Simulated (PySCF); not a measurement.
Cost against size for one kind of job: GIAO PBE0/pcSseg-1 NMR shielding, non-relativistic, gas phase (PySCF); work: shieldings, charges and field gradients. Hardware: an Arm Neoverse N1 with one thread, no GPU, shared host. The host was shared with other jobs, so the times are rough. Peak memory is the resident size of the whole Python process, interpreter and libraries included.

```tsv
species (SMILES)	atoms	electrons	basis functions	SCF cycles	wall time	peak memory
C=[C](C[SiH3])[AlH][F]	14	62	156	13	32 s	0.73 GiB
C#CC(=S)C(C)(C)[O-]	15	68	178	18	56 s	0.81 GiB
[H]/N=C\C#CB([AsH2])C#N	12	80	180	14	57 s	0.79 GiB
NCCN[SiH2][SiH2]F	18	74	188	13	?	?
N#C[SiH2][SiH2]CCCF	18	78	200	14	?	?
C=CC[Si@@H]([SeH])SC	17	98	207	12	66 s	0.87 GiB
C#[C][GaH][S]C[CH2][GeH3]	16	112	219	13	?	?
```

**Question.** Estimate the withheld figures.

**Answer.** `NCCN[SiH2][SiH2]F`: 51 s, 0.85 GiB; `N#C[SiH2][SiH2]CCCF`: 72 s, 0.90 GiB; `C#[C][GaH][S]C[CH2][GeH3]`: 82 s, 1.1 GiB.
